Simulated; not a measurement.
Consider the redistribution: `C[O][GeH]([CH3])[SeH]` + `O/C=C/BF` → `C[O][GeH]([F])[SeH]` + `CB/C=C/O`.

Program: an electronic-structure code. Geometries: PBE0-D4/def2-TZVP. ΔE: electronic, gas phase. CBS: MP2 limit from def2 TZ/QZ plus the TZ coupled-cluster correction, frozen cores. Double bonds are as drawn, so ΔE can hold a change between cis and trans. DFT in def2-TZVPP. For Ge, Se outer-core shells are correlated without core-valence functions, which leaves a few kJ/mol of doubt a bond. Scalar relativity is left out up to krypton. One conformer a species, not always the lowest.

```tsv
level	ΔE (kJ/mol)
ωB97M-V	76.5
SCS-MP2/def2-QZVPP	76.4
```

What does CCSD(T)/CBS give? (An estimate is asked.)

Computed: +78.7 kJ/mol. The listed levels differ from it by -2.2, -2.3 kJ/mol.

Largest T1 diagnostic among the species: 0.014.

In def2-TZVPP, CCSD(T) changes the Hartree–Fock value by +4.0 kJ/mol (the triples alone add −0.0 kJ/mol) and MP2 changes it by +5.1 kJ/mol. From PBE to PBE0 (25 % exact exchange), in def2-TZVPP and without D4, ΔE moves by +3.3 kJ/mol.

CCSD(T)/CBS has its own doubt, a few kJ/mol and more with outer-core shells, so smaller differences from it don't rank the levels.

Wall times of runs on species here: PBE0-D4/def2-TZVP vibrational analysis (2 runs), 72 s to 1.8 min each. They ran on 2 to 4 threads of Arm Neoverse V2 or Intel Xeon 6975P-C. Shared hosts; development build.
